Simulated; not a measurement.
All-electron atom: the selenium ion Se5+ in [Ar] 3d10 4s0.5 4p0.5 (fractional occupations, a model configuration).

Method: scalar-relativistic Kohn-Sham, SCAN, spin-polarised, spherical densities, finite nucleus; open shells are filled with parallel spins first; meta-GGA in the generalised Kohn-Sham scheme; Fermi nuclear charge, rms radius 4.14 fm; computed with a radial shooting solver on a logarithmic mesh with Libxc functionals.

Energy parts (eV):
part                       energy
total                  -65959.189
kinetic                 67313.635
electron-nucleus      -156972.770
Hartree                 26054.146
exchange-correlation    -2354.201

Orbitals (lengths in bohr, moments of r in powers of bohr; r(90%) holds 90 % of the orbital's charge):
orbital  occ.  eigenvalue (eV)  r(90%)       <r^4>      <r>
1s up       1        -12610.55  0.0788  0.00001767  0.04409
1s down     1        -12610.41  0.0788  0.00001767  0.04409
2s up       1        -1691.904   0.303    0.003537   0.1957
2s down     1        -1691.875   0.303    0.003536   0.1957
2p up       3        -1494.340   0.279    0.002583   0.1711
2p down     3        -1494.251   0.279    0.002583   0.1711
3s up       1        -289.2922   0.851      0.2245   0.5718
3s down     1        -289.1793   0.851      0.2236   0.5719
3p up       3        -226.5876   0.896      0.2753   0.5869
3p down     3        -226.4284   0.895      0.2722   0.5864
3d up       5        -123.5209    1.02      0.4829   0.6195
3d down     5        -123.1903    1.01      0.4594   0.6156
4s up     0.5         -77.1736    2.22       10.41    1.542
4p up     0.5         -62.2111    2.47       15.76    1.703

The highest occupied level is 4p up at -62.211 eV. Spin moment in Bohr magnetons: 1. The density falls to 0.001 e/bohr^3 at r = 2.76 bohr. Summed over all electrons, <r^2> = 11.16 bohr^2, which gives a Langevin (diamagnetic) susceptibility term of -8.84 x 10^-6 cm^3/mol. The electron density at the nucleus is 4.021e+04 e/bohr^3 (large components only). The spin density at the nucleus is 21.30 e/bohr^3 (1s 0.08, 2s 0.22, 3s 0.37, 4s 20.63).

Run on one thread of a shared host, so times are rough (Arm Neoverse V2): 0.16 s of CPU time, 0.16 s wall, 14 iterations on 2189 mesh points.

Empty levels of this run are not shown, since the potential may be unsettled where no density lies.
